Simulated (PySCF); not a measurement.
Structure problem from calculated spectra and properties.

Formula: C7H8FN.

| Item | Value |
| --- | --- |
| Triplet | lowest triplet excitation (Tamm–Dancoff): 3.76 eV [TDA PBE0/def2-SVPD] |
| Dipole | 1.58 D [PBE0/def2-SVPD] |
| Polarisability | 91.5 au [PBE0/def2-SVPD] |
| 1H NMR | chemical shifts (computed TMS as zero) by class: 7.13 (1 H), 7.03 (1 H), 6.77 (1 H), 3.42 (2 H), 2.35 (3 H) ppm [GIAO PBE0/pcSseg-1] |
| NMR, other nuclei | isotropic shieldings of nuclei other than C and H, by class: 205 (1 N), 324 (1 F) ppm [GIAO PBE0/pcSseg-1] |
| Rotational structure | rotational constants A, B, C: 3.051, 1.318, 0.926 GHz [GFN2-xTB] |
| 13C NMR | chemical shifts (computed TMS as zero) by class: 159.3 (1 C), 138.1 (1 C), 130.9 (1 C), 130.0 (1 C), 121.8 (1 C), 119.0 (1 C), 23.2 (1 C) ppm [GIAO PBE0/pcSseg-1] |
| UV, first state | lowest singlet excitation: 4.75 eV (261 nm, f = 0.047) [TDDFT PBE0/def2-SVPD] |

The electronic properties come from PySCF, for the isolated species, density fitting. Levels stand in brackets. Isolated species at its GFN2-xTB geometry, gas phase. NMR values are class means; diastereotopic atoms form classes of their own.

Problem. Propose a structure and show how it fits.

Solution. Numbering: `[CH3:1][c:2]1[cH:3][cH:4][c:5]([NH2:6])[c:7]([F:8])[cH:9]1`. Its formula, C7H8FN, gives 4 degrees of unsaturation: 1 ring and 3 π bonds in the structure found (Kekulé form). 7 carbons fall into 7 classes; from least to most shielded: aromatic C–F carbon [C7] (159.3 ppm), aromatic carbon bearing nitrogen [C5] (138.1 ppm), substituted aromatic carbon [C2] (130.9 ppm), aromatic CH carbon [C3] (130.0 ppm), aromatic CH carbon [C9] (121.8 ppm), aromatic CH carbon [C4] (119.0 ppm), benzylic-type carbon [C1] (23.2 ppm). Hydrogen classes from least to most shielded: 1 H on an aromatic CH carbon, C9 (7.13 ppm), 1 H on an aromatic CH carbon, C3 (7.03 ppm), 1 H on an aromatic CH carbon, C4 (6.77 ppm), 2 H on an aniline-type nitrogen, N6 (3.42 ppm, a mean of values up to 0.5 ppm apart in this geometry), 3 H on a benzylic-type carbon, C1 (2.35 ppm, a mean of values up to 0.5 ppm apart in this geometry). The other shieldings belong to: 205 ppm, aniline-type nitrogen [N6]; 324 ppm, aryl fluorine [F8]. By its constants the optimised geometry is an asymmetric top. Structure: 2-fluoro-4-methylaniline (`Cc1ccc(N)c(F)c1`). Computed isomers that give other values at the same levels: `NCc1ccc(F)cc1` (rotational constant A: 4.492 GHz; this holds for the one conformer computed); `NCc1ccccc1F` (rotational constant A: 2.480 GHz; this holds for the one conformer computed); `NCc1cccc(F)c1` (smallest rotational constant: 0.886 GHz; this holds for the one conformer computed). The assignments are read from this structure; whether some other isomer fits the data as well wasn't checked.

The values belong to the conformer `[CH3:1][c:2]1[cH:3][cH:4][c:5]([NH2:6])[c:7]([F:8])[cH:9]1`: H–N6–C5–C4 164°, H–N6–C5–C4 23°.

Time and hardware: 5 timed runs behind this (inputs of 17 atoms) needed 46 to 74 s of wall time each (median 50 s), on one thread of Intel Xeon at 2.7 GHz (where recorded). Of these: PBE0/pcSseg-1 NMR shielding, 50 s; TDDFT PBE0/def2-SVPD, 74 s. This isn't a like-for-like benchmark. Some hosts were shared with other jobs, which can slow a run.
